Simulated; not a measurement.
Reactions of C₂H₆BN, SMILES `BN=CC`.

Calculated with an electronic-structure code (gas phase, PBE0-D4/def2-TZVP geometries, no zero-point term in ΔE). CCSD(T)/CBS adds triple-zeta CCSD(T) − MP2 to the extrapolated MP2 energy (def2 sets, frozen cores). This one scheme is used for every species. Double bonds are as drawn, so ΔE can hold a change between cis and trans. DFT in def2-TZVPP. One conformer a species, not always the lowest.

| reaction | CCSD/CBS(def2) (kJ/mol) | ωB97M-V (kJ/mol) | CCSD(T)/CBS(def2) (kJ/mol) |
| --- | --- | --- | --- |
| `BN=CC` + CH₃SH → `BN=CSC` + CH₄ | -19 | -24 | -24 |
| `BN=CC` + `OB(O)Cl` → `COB(O)Cl` + `BN=C` | 78 | 77 | 78 |
| `BN=CC` + `NB([SiH3])C[SiH3]` → `BCB(N)[SiH3]` + `C/C=N\[SiH3]` | 78 | 83 | 80 |
| `BN=CC` + `N=CB[SiH3]` → `BBC=N` + `C/C=N\[SiH3]` | 73 | 76 | 76 |
| `BN=CC` + `OCBCl` → `BCBCl` + `C/C=N/O` | 176 | 176 | 175 |
| `BN=CC` + CH₃SH → `BSC` + `CC=N` | 12 | 16 | 11 |
| `BN=CC` → `CN1BC1` | 91 | 89 | 92 |
| `BN=CC` + `CCN[SiH2]Cl` → `BN(CC)[SiH2]Cl` + `CC=N` | -19 | -14 | -19 |
| `BN=CC` + `c1cc[nH]c1` → `Cn1cccc1` + `BN=C` | 43 | 44 | 42 |

Largest T1 diagnostic: 0.016, for `BN=C`.

Wall-clock times of runs on species here: PBE0-D4/def2-TZVP vibrational analysis (18 runs), 1.7 s to 4 min each. They ran on 2 to 4 threads of various Arm Neoverse and Intel Xeon processors (where recorded). Some shared hosts; development build.
